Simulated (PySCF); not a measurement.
**MCa for M along the halogens**

PBE with double-zeta basis sets in PySCF, for the lowest determinant that a PBE0 search found; no spin–orbit coupling. De refers to high-spin ground-configuration atoms. A positive dipole means M(−)Ca(+).

```tsv
M	basis	state (unpaired electrons)	Re (Å)	ωe (cm⁻¹)	De (eV)	μ (D)
F	def2-SVPD	doublet (σ ↑)	1.961	594	6.05	2.97
Cl	def2-SVP	doublet (σ ↑)	2.415	388	4.51	3.90
Br	def2-SVP	doublet (σ ↑)	2.581	291	3.94	4.16
I	x2c-SVPall	doublet (σ ↑)	2.808	242	3.28	4.17
At	def2-SVP	doublet (σ ↑)	2.910	214	2.97	4.31
```

The shortest bond is that of CaF (1.961 Å), the longest that of CaAt (2.910 Å). CaF is bound most strongly (6.05 eV) and CaAt least (2.97 eV).

The rows differ in basis set, which adds steps of its own.

Down a group the atoms grow and get heavier, so bonds lengthen and wavenumbers fall; this series shows no clear exception.

These are scalar-relativistic numbers at best; spin–orbit coupling would shift them, the dissociation energy most. States were picked by a PBE0 search and need not be the measured ground states.
